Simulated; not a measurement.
Species: neutral platinum. Configuration: [Xe] 4f14 5d8 6s1 7s1 (not the ground configuration). Method: Dirac Kohn-Sham, PBE, spin-unpolarised, spherical densities, point nucleus; open shells fill j = l - 1/2 first; computed with a radial shooting solver on a logarithmic mesh with Libxc functionals.

Unscreened Slater integrals over Kohn-Sham orbitals (cm^-1). Large and small components are both included.

F0(7s1/2,7s1/2): 24489
F0(7s1/2,6s1/2): 30797
G0(7s1/2,6s1/2): 1222.1
F0(7s1/2,5d5/2): 31714
G2(7s1/2,5d5/2): 1209.8
F0(7s1/2,5d3/2): 31768
G2(7s1/2,5d3/2): 1151.9
F0(6s1/2,6s1/2): 74425
F0(6s1/2,5d5/2): 87533
G2(6s1/2,5d5/2): 22769
F0(6s1/2,5d3/2): 88271
G2(6s1/2,5d3/2): 20989
F0(5d5/2,5d5/2): 122380
F2(5d5/2,5d5/2): 62447
F4(5d5/2,5d5/2): 40975
F0(5d5/2,5d3/2): 124780
F2(5d5/2,5d3/2): 63709
G2(5d5/2,5d3/2): 63623
G4(5d5/2,5d3/2): 41795
F0(5d3/2,5d3/2): 127340
F2(5d3/2,5d3/2): 65176

The run behind this took 0.18 s of wall time on one thread (processor not recorded).
